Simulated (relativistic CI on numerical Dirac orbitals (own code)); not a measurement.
# Electric-dipole transitions in Bh LXXXV

These numbers are calculated, not measured: Dirac-Coulomb-Breit CI, orbitals from a KLI potential per configuration, QED by a radiative potential, unscaled Slater integrals (own radial code, finite nucleus).

CI space (outside the closed core [Ne]): 3s2 3p6 3d5, 3s2 3p5 3d6, 3s2 3p4 3d7, 3s 3p6 3d6, 3p6 3d7, 3s 3p5 3d7, 3s2 3p6 3d4 4s, 3s2 3p6 3d4 4p, 3s2 3p4 3d6 4s, 3s2 3p6 3d4 4d, 3s2 3p5 3d5 4s, 3s2 3p6 3d4 4f, 3s2 3p4 3d6 4p, 3s2 3p6 3d3 4s2, 3s2 3p5 3d5 4p, 3s 3p5 3d6 4s, 3s2 3p6 3d3 4s 4p, 3s2 3p6 3d3 4s 4d, 3s2 3p6 3d4 5s, 3s2 3p6 3d3 4p2, 3s2 3p5 3d4 4s2, 3s 3p6 3d5 4s, 3s2 3p6 3d4 5d, 3p6 3d6 4s, 3s2 3p6 3d4 5g, 3s2 3p4 3d5 4s2, 3s 3p6 3d4 4s2, 3s2 3p6 3d4 6s. Levels of other configurations are missing.

```csv
λ vac (nm),Lower,Upper,A (s⁻¹),E lower (10³ cm⁻¹),E upper (10³ cm⁻¹)
0.44634,3s2 3p6 3d5 4G_11/2 [12],3s2 3p5 3d6 2G°_9/2 [283],5.68e+13,6377.2,28781.5
0.44826,3s2 3p6 3d5 2I_13/2 [15],3s2 3p5 3d6 2H°_11/2 [280],1.07e+14,6420.3,28728.6
0.44990,3s2 3p5 3d6 4I°_15/2 [49],3s2 3p4 3d7 4H_13/2 [344],1.42e+14,10574.2,32801.4
0.45050,3s2 3p6 3d5 6S_5/2 [2],3s2 3p5 3d6 4D°_7/2 [254],3.87e+13,3085.1,25282.7
0.45074,3s2 3p6 3d5 2H_11/2 [3],3s2 3p5 3d6 2G°_9/2 [257],9.61e+13,3203.4,25389.4
0.45092,3s2 3p6 3d5 2H_11/2 [38],3s2 3p5 3d6 2H°_11/2 [318],1.03e+14,9745.7,31922.8
0.45273,3s2 3p6 3d5 2G_9/2 [6],3s2 3p5 3d6 2G°_9/2 [257],4.31e+13,3300.9,25389.4
0.45304,3s2 3p6 3d5 2G_7/2 [8],3s2 3p5 3d6 2D°_5/2 [260],8.51e+13,3417.6,25490.7
0.45310,3s2 3p6 3d5 4G_7/2 [4],3s2 3p5 3d6 4D°_7/2 [254],4.37e+13,3212.2,25282.7
0.45690,3s2 3p6 3d5 2I_13/2 [15],3s2 3p5 3d6 2I°_13/2 [267],5.45e+13,6420.3,28307.0
0.47321,3s2 3p5 3d6 4G°_11/2 [28],3s 3p6 3d6 4F_9/2 [271],1.04e+14,7293.3,28425.4
1.2351,3s2 3p6 3d5 2H_11/2 [3],3s2 3p5 3d6 2G°_9/2 [81],6.69e+12,3203.4,11299.9
1.2365,3s2 3p6 3d5 4G_7/2 [4],3s2 3p5 3d6 2D°_5/2 [82],8.02e+12,3212.2,11299.9
1.2386,3s2 3p6 3d5 2G_9/2 [6],3s2 3p5 3d6 2F°_7/2 [83],9.30e+12,3300.9,11374.7
1.2390,3s2 3p6 3d5 4G_11/2 [12],3s2 3p5 3d6 2H°_9/2 [121],6.80e+12,6377.2,14447.9
1.2432,3s2 3p6 3d5 2I_13/2 [15],3s2 3p5 3d6 2H°_11/2 [123],9.24e+12,6420.3,14463.9
1.2443,3s2 3p6 3d5 2D_5/2 [1],3s2 3p5 3d6 2P°_3/2 [36],8.64e+12,0.0,8036.4
1.2465,3s2 3p6 3d5 2D_5/2 [1],3s2 3p5 3d6 2D°_5/2 [35],1.02e+13,0.0,8022.4
1.2635,3s2 3p6 3d5 2H_11/2 [3],3s2 3p5 3d6 2H°_11/2 [72],7.77e+12,3203.4,11118.1
1.2770,3s2 3p6 3d5 2G_9/2 [6],3s2 3p5 3d6 2G°_9/2 [73],4.31e+12,3300.9,11131.6
```

Terms are leading LS components. Brackets give the number of a level in order of energy, since labels repeat. The list gives strong lines, with weight on those to low levels, without lines whose two gauges differ by over a factor of 2.5, among the lowest 400 of 9876 levels, so that lines to higher ones, which can be the strongest, are missing. Levels whose partners in the same complex of configurations lie outside the list can be far off, and so can their lines. Rates are taken at the computed energies, electric ones in the length gauge.

At this charge energies of transitions that change n are usually good to better than 1 %, and those within a shell (Δn = 0) to a few per cent.

LS names give the leading component of a level, which can be under half, so a name can repeat, a term be missing and a line seem to break the LS rules.

The run behind this needed 15 s on one thread (processor not recorded).
